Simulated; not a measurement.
The structure below was handed to an optimiser as a first guess. GeSe3, start arrangement: zigzag chain, atoms in the order Se-Se-Ge-Se.

```xyz
4

Se    -0.5888     0.0000    -3.0734
Se     0.5888     0.0000    -1.0245
Ge    -0.5888     0.0000     1.0245
Se     0.5888     0.0000     3.0734
```
Charge 0, spin multiplicity 1.

Calculation: PBE-D3(BJ)/def2-TZVP, restricted as run.

After 7 energy evaluations the energy has fallen by 31.79 kJ/mol and the network of the start is kept, and the end is a trans-bent chain Se–Se–Ge–Se. The end point (Cs): very flat minimum (lowest mode 17 cm⁻¹; its symmetry is not resolved).

Final geometry:
Distances (Å): Se1–Se2 2.237, Se2–Ge3 2.411, Ge3–Se4 2.183; angles (°): Se1–Se2–Ge3 122.8, Se2–Ge3–Se4 131.5.

Another start of this set ends 135.9 kJ/mol lower at this level ([Ge]1[Se][Se][Se]1; C2v). The multiplicity was held at 1; other spin states were not compared, and one may lie lower. Bonds are judged by distance (1.2 times the sum of covalent radii, 1.32 for bridging hydrogen, 1.5 where pieces are held stiffly; atoms across a flat four-ring of two O, N, S or halogen bridges, and doubly bridged s-block atoms, are not joined).
